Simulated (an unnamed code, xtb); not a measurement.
One start relaxed at several levels (xtb for GFN2-xTB, else the unnamed code in def2-TZVP; the unnamed code runs restricted): H7NSi3 (intended: SMILES N1[SiH2][SiH2][SiH2]1), every atom displaced at random, sigma 0.10 A.

```xyz
11

N      0.3809    -0.6845     1.1809
Si    -1.3125     0.0090     0.7135
Si    -0.1449     0.4666    -1.2603
Si     1.3086    -0.6812    -0.0011
H      0.6031    -0.3110     1.9466
H     -1.4518     1.3915     1.6764
H     -2.4521    -0.8676     0.4918
H     -0.8242     0.1622    -2.5566
H      0.0409     2.2251    -1.3333
H      1.4602    -1.7859    -0.8513
H      2.3920     0.0758    -0.0066
```
Charge 0, spin multiplicity 1.

Bonds are judged by distance (1.2 times the sum of covalent radii, 1.32 for bridging hydrogen, 1.5 where pieces are held stiffly; atoms across a flat four-ring of two O, N, S or halogen bridges, and doubly bridged s-block atoms, are not joined).

```csv
level,first stationary point,lowering from it (kcal/mol),final structure,point group,N–Si bonds (Å),Si–Si bonds (Å),N–H bonds (Å),lowest mode (cm⁻¹),"rough cost (core-s, shared machine)"
GFN2-xTB,minimum,0.0,same bonds,C2v,1.750,2.329,1.008,114,-
PBE,minimum,0.0,same bonds,C2v,1.756,2.358,1.018,79,200
PBE0,minimum,0.0,same bonds,C2v,?,?,?,86,400
```

Problem. Estimate the withheld PBE0 entries.

Solution. 
- PBE0, N–Si bonds (Å): 1.741
- PBE0, Si–Si bonds (Å): 2.349
- PBE0, N–H bonds (Å): 1.009
